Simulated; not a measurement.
`C[Si](C)(C)C1C=CC=C1` + `[Li][OH]` → `[Li][O][Si](C)(C)C` + cyclopentadiene  (ligand exchange at the Si–C bond)

Calculated with an electronic-structure code (gas phase, PBE0-D4/def2-TZVP geometries, no zero-point term in ΔE). CCSD(T)/CBS is the MP2 limit (def2-TZVPP, def2-QZVPP) plus CCSD(T) − MP2 in def2-TZVPP, frozen cores. DFT in def2-TZVPP. For Li outer-core shells are correlated without core-valence functions, which leaves a few kJ/mol of doubt a bond. One conformer a species, not always the lowest.

```csv
level,ΔE (kcal/mol)
B2PLYP,-30.0
SCS-MP2/def2-TZVPP,-28.1
```

**Question.** What does CCSD(T)/CBS give? (An estimate is asked.)

**Answer.** The calculation gave: -27.7 kcal/mol. The listed levels differ from it by -2.3, -0.4 kcal/mol.

Largest T1 diagnostic among the species: 0.013.

In def2-TZVPP, CCSD(T) changes the Hartree–Fock value by +10.3 kcal/mol (the triples alone add +1.7 kcal/mol) and MP2 changes it by +14.2 kcal/mol. The D4 term adds +4.9 kcal/mol with B3LYP and +3.0 kcal/mol with PBE0; it sums over pairs of atoms, weighted by their polarisabilities, and B3LYP, whose exchange is more repulsive, gets the larger term.

CCSD(T)/CBS has its own doubt, a few kJ/mol and more with outer-core shells, so smaller differences from it don't rank the levels.

B3LYP here is the variant with VWN-RPA as its local correlation; programs differ in this.

Wall times of runs on species here (3 to 15 atoms): CCSD(T)/def2-QZVPP single point, 3.2 s on 2 threads; PBE0-D4/def2-TZVP vibrational analysis (3 runs), 5.5 s to 4.1 min each on 2 threads, plus one NVIDIA H100 GPU for one of the runs. The processor was AMD EPYC 7R13 (where recorded). Some hosts and some GPUs were shared, so the times are rough. The program was a development build.
